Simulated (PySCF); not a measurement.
C2H5ClO2Si, SMILES C=C([SiH](O)O)Cl.

The structure is a stationary point at B3LYP-D3(BJ)/def2-SVP. The structure was generated by enumeration, and PubChem lists no compound with its InChIKey, so it may never have been made. The values are those of a single conformer.

Two levels are set side by side: PBE/def2-TZVP (PySCF) and M06-2X/def2-TZVP (PySCF). Same geometry, gas phase. Differences are taken from unrounded values.

```json
[
 {"quantity": "orbital gap (eV)", "PBE": "4.77"},
 {"quantity": "highest occupied level (eV)", "PBE": "-6.68"},
 {"quantity": "lowest empty level (eV)", "PBE": "-1.90"},
 {"quantity": "dipole moment (D)", "PBE": "1.82"},
 {"quantity": "mean polarisability (bohr³)", "PBE": "68.8"}
]
```

**Question.** These are the PBE values. What does M06-2X give? (The exact figures need the calculation; the answer reports its results.)

**Answer.** 
```
quantity                     M06-2X  PBE minus M06-2X
---------------------------  ------  ----------------
orbital gap (eV)               9.01             -4.24
highest occupied level (eV)   -9.08              2.41
lowest empty level (eV)       -0.08             -1.83
dipole moment (D)              1.87             -0.05
mean polarisability (bohr³)    65.1               3.7
```

PBE's occupied levels lie high since its potential decays too fast outside the molecule; exact exchange lowers them and widens the gap. Loosely held outer electrons make PBE densities more polarisable. Differences between two approximate levels are no errors against the true value.

Rough cost on one machine, each run with all the roots and properties that it gave: M06-2X against PBE about 4 times.
